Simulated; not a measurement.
Geometry optimisation, DFT PBEsol, scalar-relativistic, plane waves, PAW.

Input:

```yaml
crystal:
  lattice:
    - [7.67918, 0.0, 0.0]
    - [3.83959, 6.650365, 0.0]
    - [0.0, 0.0, 18.578765]
  atoms:
    - { symbol: H, position: [0.1666667, 0.1666667, 0.0538249] }
    - { symbol: H, position: [0.6666667, 0.1666667, 0.0538249] }
    - { symbol: H, position: [0.1666667, 0.6666667, 0.0538249] }
    - { symbol: H, position: [0.6666667, 0.6666667, 0.0538249] }
    - { symbol: Si, position: [0.1666667, 0.1666667, 0.1345622] }
    - { symbol: Si, position: [0.6666667, 0.1666667, 0.1345622] }
    - { symbol: Si, position: [0.1666667, 0.6666667, 0.1345622] }
    - { symbol: Si, position: [0.6666667, 0.6666667, 0.1345622] }
    - { symbol: Si, position: [-0.1666667, 0.3333333, 0.1767476] }
    - { symbol: Si, position: [0.3333333, 0.3333333, 0.1767476] }
    - { symbol: Si, position: [-0.1666667, 0.8333333, 0.1767476] }
    - { symbol: Si, position: [0.3333333, 0.8333333, 0.1767476] }
    - { symbol: Si, position: [-0.1666667, 0.3333333, 0.3033039] }
    - { symbol: Si, position: [0.3333333, 0.3333333, 0.3033039] }
    - { symbol: Si, position: [-0.1666667, 0.8333333, 0.3033039] }
    - { symbol: Si, position: [0.3333333, 0.8333333, 0.3033039] }
    - { symbol: Si, position: [0.0, 0.0, 0.3454893] }
    - { symbol: Si, position: [0.5, 0.0, 0.3454893] }
    - { symbol: Si, position: [0.0, 0.5, 0.3454893] }
    - { symbol: Si, position: [0.5, 0.5, 0.3454893] }
    - { symbol: Cl, position: [0.5, 0.0, 0.4617511] }
    - { symbol: Cl, position: [0.0, 0.5, 0.4617511] }
    - { symbol: Cl, position: [0.5, 0.5, 0.4617511] }
    - { symbol: "N", position: [0.6529689, 0.6526794, 0.4450654], spin: 1.0 }
magnetization:
  spin_polarized: true
basis:
  ecutwfc: 420.0
kpoints:
  mp_grid: { grid: [2, 2, 1] }
hamiltonian:
  xc: pbesol
  pseudopotentials: { kind: paw, paw: { folder: soft_1 } }
scf:
  occupations: { method: fermi_dirac, width: 0.05 }
  lower_state_search: "off"
relax:
  f_tol: 0.08
  max_steps: 25
  adjacent_minimum: "off"
  constraints: [{ sites: [0, 1, 2, 3, 4, 5, 6, 7] }]
```

Command:

```bash
$ dft run input.yaml --threads 2 --pin off --max-ram 5120MiB --backend cpu --events-out ev --progress --plain --runs-dir out
```

Task: Where does it end, and by what steps?

Result: The forces met the threshold. Limits of this set-up: coarse k mesh, thin slab, slab without dipole correction, PAW files made for another functional. After 12 steps the energy has fallen by 3.173 eV; N24 moved furthest, 1.49 Å. Parted: Si20–Cl23 (2.16 → 3.01 Å). Joined: Si20–N24 (2.75 → 1.74 Å).

```json
{"step": "0", "energy less start (eV)": "0.0000", "largest force component (eV/Å)": "1.777", "accepted": "yes"}
{"step": "1", "energy less start (eV)": "-0.4730", "largest force component (eV/Å)": "1.600", "accepted": "yes"}
{"step": "2", "energy less start (eV)": "-0.8245", "largest force component (eV/Å)": "1.012", "accepted": "yes"}
{"step": "3", "energy less start (eV)": "-0.9950", "largest force component (eV/Å)": "1.041", "accepted": "yes"}
{"step": "4", "energy less start (eV)": "-1.3727", "largest force component (eV/Å)": "1.582", "accepted": "yes"}
{"step": "5", "energy less start (eV)": "-2.0105", "largest force component (eV/Å)": "1.146", "accepted": "yes"}
{"step": "6", "energy less start (eV)": "-2.2695", "largest force component (eV/Å)": "3.060", "accepted": "yes"}
{"step": "7", "energy less start (eV)": "-2.7767", "largest force component (eV/Å)": "1.152", "accepted": "yes"}
{"step": "8", "energy less start (eV)": "-3.0331", "largest force component (eV/Å)": "0.479", "accepted": "yes"}
{"step": "9", "energy less start (eV)": "-3.1321", "largest force component (eV/Å)": "0.442", "accepted": "yes"}
{"step": "10", "energy less start (eV)": "-3.1025", "largest force component (eV/Å)": "0.960", "accepted": "no"}
{"step": "11", "energy less start (eV)": "-3.1653", "largest force component (eV/Å)": "0.185", "accepted": "yes"}
{"step": "12", "energy less start (eV)": "-3.1733", "largest force component (eV/Å)": "0.041", "accepted": "yes"}
```

```xyz
24
Lattice="7.6792 0.0000 0.0000 3.8396 6.6504 0.0000 0.0000 0.0000 18.5788" Properties=species:S:1:pos:R:3
H 1.920 1.108 1.000
H 5.759 1.108 1.000
H 3.840 4.434 1.000
H 7.679 4.434 1.000
Si 1.920 1.108 2.500
Si 5.759 1.108 2.500
Si 3.840 4.434 2.500
Si 7.679 4.434 2.500
Si -0.001 2.218 3.247
Si 3.840 2.217 3.266
Si 1.917 5.540 3.254
Si 5.760 5.541 3.246
Si -0.005 2.212 5.592
Si 3.825 2.210 5.626
Si 1.912 5.537 5.605
Si 5.752 5.542 5.590
Si -0.011 -0.006 6.304
Si 3.827 -0.012 6.367
Si 1.902 3.321 6.370
Si 5.752 3.322 6.390
Cl 3.855 0.022 8.434
Cl 1.946 3.317 8.437
Cl 5.410 3.120 9.369
N 6.233 3.624 8.029
```

Whether the end is a true minimum wasn't checked by a vibrational analysis.

Time of the run: 4.3 min on 2 threads of Arm Neoverse V2, with other jobs on the host, peak memory 1.5 GiB.
